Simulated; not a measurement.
Ds2+, 108 electrons, occupied as [Rn] 5f14 6d7 7s1 (not the ground configuration).

Method: scalar-relativistic Kohn-Sham, PBEsol, spin-polarised, spherical densities, finite nucleus; open shells are filled with parallel spins first (spin-orbit coupling, left out, can overturn this in heavy ions); Fermi nuclear charge, rms radius 6.05 fm (estimated from 0.836 A^(1/3) + 0.57 fm); computed with a radial shooting solver on a logarithmic mesh with Libxc functionals.

Energy parts (hartree):
| part | energy |
|---|---|
| total | -44663.3210 |
| kinetic | 58181.7162 |
| electron-nucleus | -118131.2623 |
| Hartree | 15935.0182 |
| exchange-correlation | -648.7931 |

Orbitals (lengths in bohr, moments of r in powers of bohr; <r^-3> diverges for s and p1/2):
[
 {"orbital": "1s up", "occ.": "1", "eigenvalue (hartree)": "-6720.855", "<r^-3>": "-"},
 {"orbital": "1s down", "occ.": "1", "eigenvalue (hartree)": "-6720.854", "<r^-3>": "-"},
 {"orbital": "2s up", "occ.": "1", "eigenvalue (hartree)": "-1356.379", "<r^-3>": "-"},
 {"orbital": "2s down", "occ.": "1", "eigenvalue (hartree)": "-1356.374", "<r^-3>": "-"},
 {"orbital": "2p up", "occ.": "3", "eigenvalue (hartree)": "-1032.911", "<r^-3>": "106300"},
 {"orbital": "2p down", "occ.": "3", "eigenvalue (hartree)": "-1032.907", "<r^-3>": "106300"},
 {"orbital": "3s up", "occ.": "1", "eigenvalue (hartree)": "-362.0247", "<r^-3>": "-"},
 {"orbital": "3s down", "occ.": "1", "eigenvalue (hartree)": "-362.0227", "<r^-3>": "-"},
 {"orbital": "3p up", "occ.": "3", "eigenvalue (hartree)": "-275.4818", "<r^-3>": "27760"},
 {"orbital": "3p down", "occ.": "3", "eigenvalue (hartree)": "-275.4799", "<r^-3>": "27760"},
 {"orbital": "3d up", "occ.": "5", "eigenvalue (hartree)": "-220.7822", "<r^-3>": "2504"},
 {"orbital": "3d down", "occ.": "5", "eigenvalue (hartree)": "-220.7792", "<r^-3>": "2504"},
 {"orbital": "4s up", "occ.": "1", "eigenvalue (hartree)": "-102.6482", "<r^-3>": "-"},
 {"orbital": "4s down", "occ.": "1", "eigenvalue (hartree)": "-102.6446", "<r^-3>": "-"},
 {"orbital": "4p up", "occ.": "3", "eigenvalue (hartree)": "-74.62024", "<r^-3>": "7990"},
 {"orbital": "4p down", "occ.": "3", "eigenvalue (hartree)": "-74.61679", "<r^-3>": "7990"},
 {"orbital": "4d up", "occ.": "5", "eigenvalue (hartree)": "-53.80061", "<r^-3>": "677.9"},
 {"orbital": "4d down", "occ.": "5", "eigenvalue (hartree)": "-53.79660", "<r^-3>": "677.9"},
 {"orbital": "4f up", "occ.": "7", "eigenvalue (hartree)": "-34.16589", "<r^-3>": "158.9"},
 {"orbital": "4f down", "occ.": "7", "eigenvalue (hartree)": "-34.16206", "<r^-3>": "158.9"},
 {"orbital": "5s up", "occ.": "1", "eigenvalue (hartree)": "-26.52498", "<r^-3>": "-"},
 {"orbital": "5s down", "occ.": "1", "eigenvalue (hartree)": "-26.51694", "<r^-3>": "-"},
 {"orbital": "5p up", "occ.": "3", "eigenvalue (hartree)": "-17.24390", "<r^-3>": "2249"},
 {"orbital": "5p down", "occ.": "3", "eigenvalue (hartree)": "-17.23651", "<r^-3>": "2249"},
 {"orbital": "5d up", "occ.": "5", "eigenvalue (hartree)": "-9.73865", "<r^-3>": "166.9"},
 {"orbital": "5d down", "occ.": "5", "eigenvalue (hartree)": "-9.73081", "<r^-3>": "166.9"},
 {"orbital": "5f up", "occ.": "7", "eigenvalue (hartree)": "-2.86570", "<r^-3>": "27.22"},
 {"orbital": "5f down", "occ.": "7", "eigenvalue (hartree)": "-2.85066", "<r^-3>": "27.37"},
 {"orbital": "6s up", "occ.": "1", "eigenvalue (hartree)": "-5.16770", "<r^-3>": "-"},
 {"orbital": "6s down", "occ.": "1", "eigenvalue (hartree)": "-5.13708", "<r^-3>": "-"},
 {"orbital": "6p up", "occ.": "3", "eigenvalue (hartree)": "-2.76416", "<r^-3>": "422.5"},
 {"orbital": "6p down", "occ.": "3", "eigenvalue (hartree)": "-2.70647", "<r^-3>": "431.5"},
 {"orbital": "6d up", "occ.": "5", "eigenvalue (hartree)": "-0.98581", "<r^-3>": "17.78"},
 {"orbital": "6d down", "occ.": "2", "eigenvalue (hartree)": "-0.89956", "<r^-3>": "18.23"},
 {"orbital": "7s up", "occ.": "1", "eigenvalue (hartree)": "-0.98267", "<r^-3>": "-"},
 {"orbital": "7s down", "occ.": "0", "eigenvalue (hartree)": "-0.89576", "<r^-3>": "-"}
]

The highest occupied level is 6d down at -24.478 eV. Summed over all electrons, <r^2> = 61.49 bohr^2, which gives a Langevin (diamagnetic) susceptibility term of -48.7 x 10^-6 cm^3/mol. The density falls to 0.001 e/bohr^3 at r = 3.85 bohr. The electron density at the nucleus is 3.357e+07 e/bohr^3 (large components only). The spin density at the nucleus is 1616 e/bohr^3 (1s 4, 2s -6, 3s 3, 4s 4, 5s 1, 6s -111, 7s 1721).

The calculation behind this took 0.56 s of wall time on one thread (processor not recorded).
